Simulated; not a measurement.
Reaction (ligand exchange at a Zn–F bond): `[F][Zn][Cl]` + H₂S → `[SH][Zn][Cl]` + H–F

Gas-phase electronic energies from the program, PBE0-D4/def2-TZVP geometries. CCSD(T)/CBS is the MP2 limit (def2-TZVPP, def2-QZVPP) plus CCSD(T) − MP2 in def2-TZVPP, frozen cores. This one scheme is used for every species. Scalar relativity is left out up to krypton. One conformer a species, not always the lowest.

```csv
species,CCSD(T)/CBS(def2) energy (Eh)
`[F][Zn][Cl]`,-2338.03728
H₂S,-398.97279
`[SH][Zn][Cl]`,-2636.62673
H–F,-100.39570
```

Q: Work out ΔE.

A: ΔE = (-2636.62673) + (-100.39570) − (-2338.03728) − (-398.97279) = -0.01236 Eh = -0.34 eV.

Largest T1 diagnostic among the species: 0.016.

In def2-TZVPP, CCSD(T) changes the Hartree–Fock value by −0.08 eV (the triples alone add −0.02 eV) and MP2 by −0.15 eV. At CCSD(T), def2-SVP lies +0.19 eV from the extrapolated value and def2-TZVPP +0.02 eV.

Wall times of runs on species here: PBE0-D4/def2-TZVP vibrational analysis (4 runs), 1.2 to 20 s each. They ran on 2 to 4 threads of Arm Neoverse V1 or Arm Neoverse V2 (where recorded). Some shared hosts; development build.
